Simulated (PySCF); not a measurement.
## Electron correlation in Po⁺ (polonium, charge +1)

[Xe] 4f14 5d10 6s1 6p3 6d1, high-spin 6D determinant (an excited configuration). Computed with PySCF 2.14 in aug-cc-pVTZ-DK3 (9s8p6d3f, 84 functions), with scalar relativity by spin-free X2C-1e. Frozen: [Xe] 4f14 5d10; 5 electrons correlated.

MP2 pair energies summed by pair of shells (mhartree):

| pair | energy | share (%) |
| --- | --- | --- |
| 6p-6p | -9.46 | 47.1 |
| 6p-6d | -7.18 | 35.8 |
| 6s-6p | -2.75 | 13.7 |
| 6s-6d | -0.68 | 3.4 |

Total MP2 correlation energy: -20.07 mhartree.

Same-spin part -20.07 and opposite-spin part 0.00 mhartree; SCS-MP2 scales them by 1/3 and 6/5 to -6.69 mhartree.

Spin-orbit coupling is strong in this species, so the high-spin LS determinant is a model state.
